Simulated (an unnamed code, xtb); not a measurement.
Two structures of C4H4O2Ti

Structure a is a singlet given by its coordinates and structure b is a singlet given by its coordinates. Both are isolated molecules in the gas phase, relaxed with PBE0-D4/def2-SVP.

a (Å):

```tsv
atom	x (Å)	y (Å)	z (Å)
C	1.1576	-2.4741	0.9008
C	0.7874	-1.3170	0.7332
C	-0.9676	0.5298	-1.2757
C	-1.6390	0.4688	-2.3002
O	-0.8261	1.1318	1.7740
O	1.5301	1.6571	0.1985
Ti	0.1525	0.5875	0.4188
H	1.4811	-3.4911	1.0453
H	-1.6363	0.7857	2.1637
H	2.2535	1.6527	-0.4378
H	-2.2280	0.4120	-3.2000
```

Close contacts (Å): C1–C2 1.23, C2–Ti7 2.03, C3–C4 1.23, C3–Ti7 2.03, O5–Ti7 1.76, O6–Ti7 1.76, C1–H8 1.08, C4–H11 1.08, O5–H9 0.96, O6–H10 0.96, Ti7–H9 2.51, Ti7–H10 2.51.

b (Å):

```tsv
atom	x (Å)	y (Å)	z (Å)
C	1.3589	-2.8544	1.0694
C	0.8110	-1.7644	0.9318
C	-0.5978	0.6706	-1.1253
C	0.5178	1.2678	-0.7010
O	-1.0681	0.8335	1.9975
O	-1.3702	0.6485	-2.2020
Ti	-0.1309	0.0670	0.6966
H	1.8382	-3.8110	1.1914
H	-1.5271	1.6639	2.1491
H	1.2312	1.9915	-1.1058
H	-0.9976	1.2301	-2.8810
```

Close contacts (Å): C1–C2 1.23, C2–Ti7 2.07, C3–C4 1.33, C3–O6 1.33, C3–Ti7 1.98, C4–Ti7 1.95, O5–Ti7 1.78, C1–H8 1.08, C4–H10 1.09, O5–H9 0.96, O6–H11 0.97, Ti7–H9 2.57.

**Question.** Which of the two would you expect CCSD(T)/def2-SVP + ΔMP2/def2-TZVPP electronic energies to favour?

**Answer.** Structure a; the calculation gives E(b) − E(a) = +29.0 kcal/mol.

The same difference at several levels:

```json
{"level": "PBE0-D4/def2-SVP", "geometry": "PBE0-D4/def2-SVP", "E(b) − E(a) (kcal/mol)": "+18.9", "departure from the last row (kcal/mol)": "−10.1", "job, with rough time for the two": "optimisation, 90 s"}
{"level": "HF/def2-SVP", "geometry": "PBE0-D4/def2-SVP", "E(b) − E(a) (kcal/mol)": "+26.4", "departure from the last row (kcal/mol)": "−2.7", "job, with rough time for the two": "part of the CCSD(T) run"}
{"level": "MP2/def2-SVP", "geometry": "PBE0-D4/def2-SVP", "E(b) − E(a) (kcal/mol)": "+30.7", "departure from the last row (kcal/mol)": "+1.7", "job, with rough time for the two": "part of the CCSD(T) run"}
{"level": "CCSD(T)/def2-SVP", "geometry": "PBE0-D4/def2-SVP", "E(b) − E(a) (kcal/mol)": "+30.4", "departure from the last row (kcal/mol)": "+1.4", "job, with rough time for the two": "single point"}
{"level": "CCSD(T)/def2-SVP + ΔMP2/def2-TZVPP", "geometry": "PBE0-D4/def2-SVP", "E(b) − E(a) (kcal/mol)": "+29.0", "departure from the last row (kcal/mol)": "", "job, with rough time for the two": "single point, 2.7 min"}
```

The levels shown agree on the order. The largest departure from CCSD(T)/def2-SVP + ΔMP2/def2-TZVPP is that of PBE0-D4/def2-SVP, 10.1 kcal/mol. Levels run at GFN2-xTB geometries aren't shown. The last row adds to CCSD(T) the change of the MP2 difference between the two basis sets, here −1.4 kcal/mol.

With thermal terms from frequencies at re-optimised GFN2-xTB minima (ideal gas, soft modes damped towards free rotors, one conformer each, 298.15 K, 1 atm): the zero-point term adds +1.6 kcal/mol; ΔH is +29.7 and ΔG +31.0 kcal/mol.

The T1 diagnostic of structure a is large, so the coupled-cluster value is less sure. The correlated steps freeze 11 core orbitals. Run with the unnamed code, xtb 6.7.1; the last row on 2 threads of Arm Neoverse V2 on a shared host.

Wall time of the runs with 11 atoms in the input: unnamed code (9 runs), 0.34 to 67 s each. They ran on 2 threads of Arm Neoverse V2. The machines were shared with other jobs. The unnamed code was a development build.
